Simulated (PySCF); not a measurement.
## 15N shieldings along a series

GIAO PBE0/pcSseg-1 on GFN2-xTB geometries (PySCF, gas phase, non-relativistic):

| SMILES | Hirshfeld charge (e) of N | σ(N) (ppm) |
| --- | --- | --- |
| C=C1C[C@](C#N)(OCC)[SiH2]1 | -0.226 | -49.5 |
| C=C1C[C@](C#N)(C(=C)C)[SiH2]1 | -0.242 | -28.2 |
| C=C1C[C@](C#N)(CO)[SiH2]1 | -0.245 | -30.7 |
| C=C1C[C@](C#N)(O[SiH3])[SiH2]1 | -0.221 | -48.7 |
| C=C1C[C@@H](C#N)[SiH2]1 | -0.250 | -29.4 |

**Question.** Fit σ(N) as a line in the Hirshfeld charge of N. How well does it hold?

**Answer.** σ = -230.4 − 815.4 x, with x in e; correlation -0.95, rms deviation 3.0 ppm, largest 4.9 ppm at `C=C1C[C@](C#N)(C(=C)C)[SiH2]1`. A charge says how many electrons sit at the atom, not how easily they circulate, so such a line holds only within like compounds.

**Question.** A further member, `C=C1C[C@@](C#N)(C(F)F)[SiH2]1`, has x = -0.230. What does the line predict, and what does the calculation give?

**Answer.** The line gives -42.9 ppm; the calculation -38.5 ppm, a difference of 4.4 ppm, within the usual scatter of the fit.

Timing: 6 timed runs behind this (PBE0/pcSseg-1 NMR shielding; inputs of 14 to 21 atoms) needed 35 s to 1.9 min of wall time each (median 77 s), on one thread of Arm Neoverse N1. The hosts were shared with other jobs, which can slow a run.
